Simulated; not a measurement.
Es2+, configuration [Rn] 5f11. Method: Dirac Kohn-Sham, PBE, spin-unpolarised, spherical densities, point nucleus; open shells are shared between the two j in proportion to 2j + 1; computed with a radial shooting solver on a logarithmic mesh with Libxc functionals.

Radial electron density D(r) = 4 pi r^2 rho(r):

r (bohr),D(r) (e/bohr)
0.0005056,15.24
0.0006907,22.59
0.0009512,33.36
0.001299,47.86
0.001775,66.94
0.002445,91.08
0.00334,117.2
0.0046,142.3
0.006284,158.2
0.008585,159.8
0.01182,148.1
0.01615,139.1
0.02206,152.5
0.03039,184.6
0.04151,192.9
0.05671,165.8
0.0781,167.0
0.1067,192.9
0.1469,150.8
0.2007,126.7
0.2742,142.0
0.3777,83.83
0.5159,50.80
0.7048,45.02
0.9707,27.02
1.326,15.23
1.812,6.826
2.495,1.704
3.408,0.2259
4.694,0.01285
6.412,0.0003210

D(r) has 4 maxima, at r = 0.00755, 0.0377, 0.107, 0.259 bohr, and minima at 0.0163, 0.0666, 0.187 bohr, inside which lie 2.13, 10.82, 30.32 electrons.

Cost: the run behind this took 0.22 s (wall time) on one thread (processor not recorded).
